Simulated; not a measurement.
Start from `C=CB(N)CF` and change one atom or group to get `NB(O)CF`.

PBE0-D4/def2-TZVP geometries, multiplicity 1. Each molecule was computed in one conformer, which needn't be the lowest.

```json
{"property": "HOMO energy (ωB97M-V/def2-TZVPP) / eV", "`C=CB(N)CF`": "-9.87"}
{"property": "HOMO–LUMO gap (PBE0/def2-TZVPP) / eV", "`C=CB(N)CF`": "6.83"}
{"property": "LUMO energy (B3LYP/def2-TZVPP) / eV", "`C=CB(N)CF`": "-0.99"}
{"property": "LUMO energy (ωB97M-V/def2-TZVPP) / eV", "`C=CB(N)CF`": "1.29"}
{"property": "size of the dipole moment (ωB97M-V/def2-TZVPP) / D", "`C=CB(N)CF`": "3.12"}
{"property": "size of the dipole moment (PBE/def2-TZVPP) / D", "`C=CB(N)CF`": "3.06"}
```

Task: Give the same properties after the change, and the shifts. (Best estimate.)

Result: The calculation gave: 
```csv
property,`NB(O)CF`,shift
HOMO energy (ωB97M-V/def2-TZVPP) / eV,-10.44,-0.57
HOMO–LUMO gap (PBE0/def2-TZVPP) / eV,8.63,1.80
LUMO energy (B3LYP/def2-TZVPP) / eV,0.22,1.21
LUMO energy (ωB97M-V/def2-TZVPP) / eV,1.90,0.61
size of the dipole moment (ωB97M-V/def2-TZVPP) / D,2.67,-0.45
size of the dipole moment (PBE/def2-TZVPP) / D,2.62,-0.44
```

With PBE0 the HOMO falls by 0.42 eV and the LUMO rises by 1.38 eV, so the gap widens by about 1.80 eV. PBE moves the HOMO by -0.11 eV and ωB97M-V by -0.57 eV. Dipoles are sizes alone; their direction can turn.

B3LYP here is the variant with VWN-RPA as its local correlation; programs differ in this.

Positive LUMOs are unbound, so they and the gaps depend on the basis.

Wall-clock times of runs on species here (10 to 13 atoms): PBE0-D4/def2-TZVPP single point (2 runs), 2.5 to 3.2 s each; wB97M-V/def2-TZVPP single point (2 runs), 9.5 to 13 s each; PBE0-D4/def2-TZVP relaxation (2 runs), 24 to 73 s each. They ran on 4 threads of AMD EPYC 7R43 or Arm Neoverse V1. The hosts were shared, and the program was a development build.
